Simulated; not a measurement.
Results of a calculation; reference values are marked as such.
Species: Mg I. Configuration: [He] 2s1.75 2p6 3s2 3p0.25 (fractional occupations, a model configuration). Code: a radial shooting solver on a logarithmic mesh with Libxc functionals. Model: non-relativistic Kohn-Sham, PBEsol, spin-polarised, spherical densities, point nucleus; open shells are filled with parallel spins first.

Unscreened Slater integrals over Kohn-Sham orbitals (eV). They are taken over the spin-up orbitals.

F0(3p,3p): 5.8942
F2(3p,3p): 2.9182
F0(3p,3s): 6.7723
G1(3p,3s): 4.1126
F0(3p,2p): 8.1466
F2(3p,2p): 0.84653
G0(3p,2p): 0.32394
G2(3p,2p): 0.29772
F0(3p,2s): 8.1229
G1(3p,2s): 0.25838
F0(3s,3s): 8.1894
F0(3s,2p): 10.981
G1(3s,2p): 0.60341
F0(3s,2s): 10.957
G0(3s,2s): 0.46987
F0(2p,2p): 37.046
F2(2p,2p): 16.780
F0(2p,2s): 36.127
G1(2p,2s): 21.691
F0(2s,2s): 35.621

Derived for the open shells (J is the average intra-shell exchange parameter used in DFT+U). 3p: J = F2/5 = 0.5836 eV.

The run behind this needed 0.1 s on one thread (processor not recorded).
